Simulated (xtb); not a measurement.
C3H6OSi, SMILES [SiH2]1CCC1=O. All values are semi-empirical tight-binding results from xtb (GFN2-xTB unless named), good for trends rather than for accurate numbers. Geometry optimised at GFN2-xTB. The structure was generated by enumeration, and PubChem lists no compound with its InChIKey, so it may never have been made.

Optimised geometry:

```xyz
11

O      1.9030     0.1480     0.8517
C      0.7902    -0.0107     0.4255
C     -0.2521    -1.0341     0.8434
C     -1.3815    -0.6429    -0.1318
Si    -0.3607     0.7828    -0.9184
H      0.1168    -2.0513     0.7102
H     -0.5169    -0.9168     1.8944
H     -2.2928    -0.3462     0.3833
H     -1.6507    -1.4558    -0.8031
H     -0.8207     2.1426    -0.6541
H      0.0505     0.6096    -2.3082
```
Charge 0, spin multiplicity 1.

The point group as xtb finds it is Cs and the orbital gap is 2.50 eV. The dipole moment is 3.19 D and the zero-point energy is 49.0 kcal/mol. The G − E(el) at 298.15 K (modified RRHO) is 30.6 kcal/mol and the static polarisability (D4 model) is 63.3 bohr³. The solvation energy, GFN2-xTB/ALPB(water) comes out as -1.6 kcal/mol and the solvation energy, GFN2-xTB/ALPB(acetone) is -5.2 kcal/mol.

Computed atomic charges and the Wiberg bond orders between heavy atoms:
charges (e) O1 -0.35, C2 0.13, C3 -0.09, C4 -0.17, Si5 0.44, H6 0.05, H7 0.05, H8 0.03, H9 0.03, H10 -0.06, H11 -0.06. Bond orders O1–C2 1.93, C2–C3 1.01, C3–C4 1.02, C2–Si5 0.80, C4–Si5 0.90.
